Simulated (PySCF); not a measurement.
Molecule: SMILES Cc1c[se]c(C)n1, C₅H₇NSe.

Bonds (- single, = double, # triple, : aromatic): C1-C2, C2:C3, C3:Se4, Se4:C5, C5-C6, C5:N7, N7:C2. C1 carries H8, H9, H10; C3 carries H11; C6 carries H12, H13, H14.

Frames of a GFN2-xTB Langevin trajectory at 600 K; GIAO PBE0/pcSseg-1 shieldings in PySCF 2.14.0 with density-fitted response routines, gas phase, non-relativistic; equivalent atoms averaged within each frame.

Shifts are taken against calculated references (same method and geometry level): ¹³C (186.93 ppm) and ¹H (31.72 ppm) vs TMS; ⁷⁷Se (1758.31 ppm) against Me2Se; NH3 for ¹⁵N (267.73 ppm). The references are static minima.

**Question.** How do the shifts (ppm) fluctuate along the trajectory?

**Answer.** 
```
         time (fs)     C5     C2     C3    C1    C6  Se4     N7   H11  H8/H9/H10  H12/H13/H14
               250  173.0  162.8  150.9  30.1  25.7  695  366.6  7.29       3.40         3.21
               425  200.2  168.6  133.3  20.1  26.6  845  367.2  7.99       2.36         2.54
               625  183.5  162.4  123.9  19.8  27.6  601  369.2  7.91       2.22         2.48
               800  185.0  162.7  132.2  22.2  21.5  809  372.7  7.88       3.03         3.78
              1000  188.6  153.4  123.6  31.9  33.2  673  387.3  6.38       4.05         3.60
    mean of frames  186.0  162.0  132.8  24.8  26.9  725  372.6  7.49       3.01         3.12
standard deviation    9.8    5.5   11.1   5.8   4.2  101    8.5  0.68       0.75         0.59
```

5 frames give an uncertainty of the mean of about the standard deviation over 2.2 at best, since frames this close in time may not be independent; classical motion lacks zero-point vibration, and the reference would need the same averaging.

Time and hardware: 5 timed runs behind this (PBE0/pcSseg-1 NMR shielding; inputs of 14 atoms) needed 29 to 37 s of wall time each (median 29 s), on one thread of Intel Xeon Platinum 8375C. The hosts were shared with other jobs.
